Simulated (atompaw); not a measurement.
**Scattering properties, PAW (atompaw) potential for tin**

atompaw 4.2.0.5 input, output lines left out:

```
Sn 50
GGA-PBE scalarrelativistic loggrid 1500 logderivrange -4 5 226
5 5 4 0 0 0
5 1 2
0 0 0
c
c
c
c
v
c
c
c
v
c
v
2
2.55 2.55 2.40 1.65
y
0.15
n
y
0.05
n
y
-0.95
n
custom rrkj gramschmidtortho sinc
bessel
2.55
2.55
2.55
2.55
2.55
2.55
```

The phase is arctan(r·u′/u) with u = r·R(r), unwrapped; energies in Ry, scanned from -4 to 5 Ry. A pole is an energy at which the radial function vanishes at the test radius. The pseudo phase is shifted by a multiple of π to meet the all-electron one at the reference energy, and phase errors are pseudo minus all-electron; the curves can meet again beyond the range given. Levels narrower than the energy grid can be missing from the lists of poles.

| channel | radius (bohr) | reference energy (Ry) | poles, all-electron | poles, pseudo | unbroken range about the reference energy with phases within 0.05 rad | phase error 1 Ry above the reference energy (rad) |
| --- | --- | --- | --- | --- | --- | --- |
| s | 2.55 | -0.78 | 0.73 | 0.73 | below 3.2 | -0.000 |
| p | 2.55 | -0.27 | 2.03 | 2.02 | below 4.2 | -0.000 |
| d | 2.55 | -1.90 | -1.81, 4.37 | -1.81, 4.59 | the whole range | -0.000 |

Phases in the s channel:

| E (Ry) | all-electron | pseudo |
| --- | --- | --- |
| -4.00 | 1.331 | 1.331 |
| -3.76 | 1.319 | 1.319 |
| -3.52 | 1.305 | 1.305 |
| -3.28 | 1.289 | 1.288 |
| -3.04 | 1.268 | 1.268 |
| -2.80 | 1.244 | 1.243 |
| -2.56 | 1.212 | 1.211 |
| -2.32 | 1.170 | 1.169 |
| -2.08 | 1.111 | 1.111 |
| -1.84 | 1.024 | 1.023 |
| -1.60 | 0.881 | 0.881 |
| -1.36 | 0.621 | 0.620 |
| -1.12 | 0.124 | 0.123 |
| -0.88 | -0.540 | -0.540 |
| -0.64 | -0.991 | -0.991 |
| -0.40 | -1.226 | -1.226 |
| -0.16 | -1.358 | -1.358 |
| 0.08 | -1.442 | -1.442 |
| 0.32 | -1.500 | -1.500 |
| 0.56 | -1.545 | -1.545 |
| 0.80 | -1.580 | -1.580 |
| 1.04 | -1.611 | -1.611 |
| 1.28 | -1.637 | -1.638 |
| 1.52 | -1.663 | -1.663 |
| 1.76 | -1.687 | -1.689 |
| 2.00 | -1.712 | -1.715 |
| 2.24 | -1.738 | -1.743 |
| 2.48 | -1.766 | -1.775 |
| 2.72 | -1.799 | -1.814 |
| 2.96 | -1.837 | -1.865 |
| 3.20 | -1.885 | -1.937 |
| 3.44 | -1.948 | -2.049 |
| 3.68 | -2.033 | -2.260 |
| 3.92 | -2.159 | -2.733 |
| 4.16 | -2.357 | -3.586 |
| 4.40 | -2.684 | -4.160 |
| 4.64 | -3.162 | -4.413 |
| 4.88 | -3.645 | -4.547 |

The atompaw run behind this needed 4.8 s of wall time on one thread (processor not recorded).
